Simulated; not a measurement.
System: C5H6, charge 0, singlet. C5H6 (SMILES C1C(C1)C#C).
B3LYP-D3(BJ)/def2-TZVP minimum from the program:
```xyz
11

C      2.2656    -0.1184    -0.0023
C      1.0942    -0.0522     0.2564
C     -0.3048     0.0267     0.5556
C     -1.3079    -0.6868    -0.3290
C     -1.2300     0.8061    -0.3579
H      3.3015    -0.1768    -0.2281
H     -0.5410     0.0594     1.6122
H     -0.9110    -1.2334    -1.1723
H     -2.1524    -1.1520     0.1605
H     -2.0204     1.3751     0.1116
H     -0.7800     1.2754    -1.2209
```

Atomisation energy term by term, kcal/mol (programs: the program). Open shells are spin-unrestricted; no spin-orbit coupling. Correlated methods leave the cores frozen. Rows without X2C or -DK are non-relativistic. CBS(X,Y): correlation extrapolated as X^-3, Hartree-Fock from the larger set. A bracket is a step between two methods taken in the basis named. '+ core + X2C': CCSD(T) terms for core correlation (cc-pwCVTZ) and scalar relativity (cc-pVTZ-DK). For partners of very few electrons the exact lower level stands in for a higher one.

```tsv
term	basis	kcal/mol
Hartree-Fock	cc-pVQZ	844.20
CCSD correlation	CBS(cc-pVTZ,cc-pVQZ)	272.80
(T)	CBS(cc-pVTZ,cc-pVQZ)	20.67
CCSDT(Q) - CCSD(T)	cc-pVDZ	0.67
core correlation	cc-pwCVTZ	5.93
scalar relativity	X2C, cc-pVTZ-DK	-0.86
minus zero-point energy	B3LYP-D3(BJ)/def2-TZVP, harmonic	-56.89
sum: D0		1086.5
```
